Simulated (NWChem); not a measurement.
|  | SMILES | formula | geometry optimised at |
|---|---|---|---|
| A | [Mo]([Cl])(=[S])(=[O])[F] | MoSOClF | PBE0/def2-SVP |
| B | F/C=C(\F)Cl | C2HClF2 | PBE0/def2-SVP |
| C | [F][In] | InF, singlet | PBE0/def2-SVP |
| D | [SH][SnH] | SnH2S, singlet | PBE0/def2-SVP |

Rank by dipole moment, lowest first, as NWChem gives it at B3PW91/def2-SVP; def2 core potentials past Kr.

A (0.75 D), B (1.42 D), D (1.85 D), C (2.84 D)
